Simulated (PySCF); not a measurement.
A side-by-side comparison of computed properties.

First species: SiH2Me(nBu), C5H14Si.
SMILES: `CCCC[SiH2]C`

Second species: [Cu(C2H4)2]+, C₄H₈Cu (charge +1 and singlet state).
Bonds: Cu1–C2, Cu1–C3, Cu1–C8, Cu1–C9, C2–C3, C8–C9. Hydrogens: H4, H5 on C2; H6, H7 on C3; H10, H11 on C8; H12, H13 on C9.

Levels: wB97X-D/def2-SVPD for HOMO energy, LUMO energy, HOMO–LUMO gap and static isotropic polarisability; TDDFT wB97X-D/def2-SVPD for lowest singlet excitation; TDA wB97X-D/def2-SVPD for lowest triplet excitation (Tamm–Dancoff); ΔSCF wB97X-D/def2-SVPD for vertical ionisation energy. Geometries: PBE0-D3(BJ)/def2-SVP. Each species is one conformer at its optimised geometry, gas phase, non-relativistic unless stated; the electronic structure was computed with PySCF and density fitting.

```csv
property,column X,column Y
HOMO energy,-15.28 eV,-10.02 eV
LUMO energy,-4.55 eV,2.20 eV
HOMO–LUMO gap,10.73 eV,12.22 eV
lowest singlet excitation,5.43 eV,8.11 eV
lowest triplet excitation (Tamm–Dancoff),4.69 eV,7.91 eV
static isotropic polarisability,61.0 au,90.6 au
vertical ionisation energy,15.56 eV,10.15 eV
```

(1) Which column belongs to which species?

(2) How does each property change from the first species to the second?

## Answers

(1) Column X is the second species and column Y the first. The first has 20 atoms and 58 electrons, the second 13 and 60; their charges are 0 and +1, their HOMO energies -10.02 eV and -15.28 eV.

(2) HOMO energy -5.26 eV; LUMO energy -6.75 eV; HOMO–LUMO gap -1.49 eV; lowest singlet excitation -2.68 eV; lowest triplet excitation (Tamm–Dancoff) -3.22 eV; static isotropic polarisability -29.6 au; vertical ionisation energy +5.41 eV.

On the first: No computed singlet falls in the visible range (750 to 380 nm, 1.65 to 3.26 eV); S1 lies 4.85 eV above its blue end. The vertical singlet–triplet gap S1 − T1 is 0.20 eV (TDDFT singlet less Tamm–Dancoff triplet; S1: HOMO→LUMO, weight 0.84; T1: HOMO→LUMO, weight 0.66).

On the second: The polarisability is 9.04 Å³ as a volume (1 au = 0.148185 Å³), or 1.02 au for each of the 60 electrons. In wavenumbers S1 is 43800 cm⁻¹ (1 eV = 8065.54 cm⁻¹).

Cost: of two timed runs behind this (TDDFT wB97X-D/def2-SVPD; inputs of 13 to 20 atoms), the shorter took 3 min of wall time and the longer 9.4 min, on one thread of AMD EPYC or Arm Neoverse V1. The hosts were shared, so the times are rough.
